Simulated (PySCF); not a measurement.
Give a PBE0-D3(BJ)/def2-SVP geometry of cis-RuMe2(CO)4 (`[CH3][Ru]([CH3])(<-[C-]#[O+])(<-[C-]#[O+])(<-[C-]#[O+])<-[C-]#[O+]`). (Singlet state.)

```
atom  x, y, z in Å
Ru1   -0.4068    0.0043   -0.4084
C2    -0.3475   -0.0274    1.7818
H3    -1.2282   -0.5270    2.2104
H4    -0.3084    0.9890    2.1985
H5     0.5552   -0.5596    2.1118
C6    -0.2481   -0.0008   -2.3398
O7    -0.1156   -0.0075   -3.4720
C8     1.7815    0.0081   -0.3075
H9     2.2284    0.5996   -1.1194
H10    2.1910   -1.0095   -0.3785
H11    2.0977    0.4344    0.6544
C12   -2.3416    0.0353   -0.2971
O13   -3.4768    0.0604   -0.1971
C14   -0.1665    1.9061   -0.1978
O15    0.0365    3.0091   -0.0085
C16   -0.2262   -1.9044   -0.1845
O17   -0.0532   -3.0108    0.0140
```

Orientation and origin are arbitrary. Atoms count from 1 in this order. All 4 C–O bonds measure 1.137 to 1.140 Å. Ru1 (ruthenium bonded to 6 C) is distorted octahedral (the three widest angles are 174.0°, 173.7° and 162.0°, the others run from 82.4° to 98.0°). Of the pairs four or more bonds apart, H5···H11 is among the closest relative to their van der Waals radii: 2.34 Å, 98 % of the sum of Bondi's values. The 6 C–Ru bonds span 1.928 Å (Ru1–C14) to 2.191 Å (Ru1–C2), a spread of 0.263 Å.

Bonds between heavy atoms (Å): Ru1–C2 2.191, Ru1–C6 1.938, Ru1–C8 2.191, Ru1–C12 1.938, Ru1–C14 1.928, Ru1–C16 1.930, C6–O7 1.140, C12–O13 1.140, C14–O15 1.137, C16–O17 1.137.

Level of theory: PySCF, PBE0-D3(BJ)/def2-SVP geometry optimisation, gas phase, def2 core potentials past Kr.

Point group: near C2, missed by 0.11 Å at most; the miss may be what the optimiser left on a soft mode. Whether it is a minimum is left open (no frequencies).

The run took 4.0 min wall on Arm Neoverse V2, one thread, no GPU, shared host with 32 logical CPUs at a one-minute load of 21, and the process peaked at 0.95 GiB of memory. These figures are those of the optimisation.
